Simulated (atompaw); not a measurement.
**arsenic: PAW (atompaw) pseudisation with PBE, scalar-relativistic reference atom.**

The input file (atompaw 4.2.0.5):

```
As 33
GGA-PBE scalarrelativistic loggrid 1500 logderivrange -16 5 526
4 4 3 0 0 0
4 0 1
4 1 4
0 0 0
c
c
v
v
c
v
v
v
2
1.15 0.85 1.05 0.60
n
n
y
-0.9
n
custom rrkj gramschmidtortho sinc
3 1 troulliermartins
0.80
0.90
0.90
1.15
1.15
1.15
PWSCFOUT
UPFDX 0.0125d0 UPFXMIN -7.d0 UPFZMESH 33.d0
END
```

Command:

```bash
atompaw < As.input > As.log
```

Resulting log (summary file):

```
[... start of the log left out ...]
   Valence                  :     -770.50508182651527

 PAW parameters:
       lmax =            2
         rc =    1.1553290705381800
        irc =          998
   rc_shape =   0.85250827065368007
    rc_vloc =    1.0528615751310173
    rc_core =   0.60303453053476086
   Vloc: Norm-conserving Troullier-Martins with l= 3;e=   1.0000E+00
   Projector type: RRKJ pseudization + Gram-Schmidt ortho.
   Sinc^2 compensation charge shape zeroed at   8.5251E-01

 Number of basis functions     6
 No.   n  nodes  l      Energy         Cp coeff         Occ
  1    3    2    0   -0.1411228E+02  0.1000000E+01  0.2000000E+01
  2    4    3    0   -0.1129727E+01  0.1388920E-01  0.1000000E+01
  3    3    1    1   -0.9949667E+01  0.1000000E+01  0.6000000E+01
  4    4    2    1   -0.4290942E+00 -0.1908080E+01  0.4000000E+01
  5    3    0    2   -0.3108789E+01  0.1000000E+01  0.1000000E+02
  6  999    1    2   -0.9000000E+00  0.5010384E+00  0.0000000E+00

 Eigenvalues of overlap operator (in the basis of projectors):
    1       -5.02743202E+00
    2        1.92172291E-02
    3        2.21493984E-01
    4        1.19206785E+00
    5        1.62736423E+01
    6        2.19394481E+01

The overlap operator has at least one negative eigenvalue!
It might be not positive definite...
Program is stopping.
This probably means that your projectors are too similar
or that your PAW basis is incomplete.
Advice: try to change your input parameters (f.i. : reference energies).
```

The run stopped because the overlap operator built from these waves and projectors is not positive definite.

The run took about 5.7 s on one core of a shared server CPU.
